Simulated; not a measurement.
Values are calculated unless marked as measured or tabulated.
Species: the francium ion Fr4+. Configuration: [Hg] 6p2.75 7s0.25 (fractional occupations, a model configuration).

Code: a radial shooting solver on a logarithmic mesh with Libxc functionals. Model: scalar-relativistic Kohn-Sham, r2SCAN, spin-unpolarised, spherical densities, finite nucleus; meta-GGA in the generalised Kohn-Sham scheme; Fermi nuclear charge, rms radius 5.6951 fm.

Energy parts (eV):
total: -659805.57
kinetic: 759044.17
electron-nucleus: -1653350.59
Hartree: 246119.06
exchange-correlation: -11618.20

Orbitals (lengths in bohr, moments of r in powers of bohr; <r^-3> diverges for s and p1/2; r(90%) holds 90 % of the orbital's charge):
\begin{tabular}{lrrrrr}
orbital & occ. & eigenvalue (eV) & <r^-3> & r(90%) & <1/r> \\ \hline
1s & 2 & -101470.8 & - & 0.0273 & 111.3 \\
2s & 2 & -18631.72 & - & 0.0970 & 26.23 \\
2p & 6 & -15759.25 & 37610 & 0.0935 & 22.50 \\
3s & 2 & -4641.202 & - & 0.235 & 9.713 \\
3p & 6 & -3828.423 & 8946 & 0.244 & 8.648 \\
3d & 10 & -3059.124 & 1038 & 0.230 & 8.063 \\
4s & 2 & -1162.774 & - & 0.501 & 4.206 \\
4p & 6 & -895.6772 & 2274 & 0.541 & 3.751 \\
4d & 10 & -604.3905 & 237.8 & 0.580 & 3.382 \\
4f & 14 & -288.7677 & 51.03 & 0.621 & 3.018 \\
5s & 2 & -267.1291 & - & 1.06 & 1.833 \\
5p & 6 & -188.2901 & 481.7 & 1.21 & 1.586 \\
5d & 10 & -100.1472 & 38.80 & 1.51 & 1.281 \\
6s & 2 & -67.4375 & - & 2.38 & 0.7750 \\
6p & 2.75 & -48.2547 & 82.35 & 2.84 & 0.6413 \\
6d & 0 & -27.8787 & 5.419 & 3.92 & 0.4696 \\
7s & 0.25 & -26.0632 & - & 4.86 & 0.3702 \\
7p & 0 & -20.5178 & 21.01 & 5.66 & 0.3098 \\
\end{tabular}

The highest occupied level is 7s at -26.063 eV. The configuration is held as typed, so some empty levels lie below it. Summed over all electrons, <r^2> = 46.16 bohr^2, which gives a Langevin (diamagnetic) susceptibility term of -36.6 x 10^-6 cm^3/mol.

Run on one thread of a shared host, so times are rough (Arm Neoverse N1): 0.23 s of CPU time, 0.23 s wall, 14 iterations on 2266 mesh points.
